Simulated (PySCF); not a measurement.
**Electron correlation in Mt⁹⁶⁺ (meitnerium, charge +96)**

[Ne] 3s2 3p1, 2P determinant. All numbers are calculated (PySCF 2.14, the spin-free X2C one-electron Hamiltonian (Gaussian nucleus), in an even-tempered Gaussian basis (16 s from 41 bohr⁻², ratio 2.5; 13 p from 53 bohr⁻², ratio 2.5; 4 d from 200 bohr⁻², ratio 2.7; 4 f from 290 bohr⁻², ratio 2.7)). Frozen: 1s2; 11 electrons correlated; the 18 highest virtual orbitals of each spin left out.

| level | correlation energy (mhartree) |
| --- | --- |
| CCSD | -569.33 |
| (T) | -0.10 |
| CCSD(T) | -569.43 |

Diagnostics: T1 = 6.2e-05, D1 = 0.0003, largest double amplitude 0.010.

Spin-orbit coupling, absent here, splits the open shell strongly.

Cost of the coupled-cluster step: roughly 17 core-seconds, for 11 correlated electrons.

At this charge the one-electron X2C treatment keeps the bare 1/r₁₂, with no two-electron picture change or Breit term. The effect here is smaller than on the frozen 1s shell; and a scalar Hamiltonian misses the large spin-orbit splitting of the p shells, which matters for ns² → np² pairs.
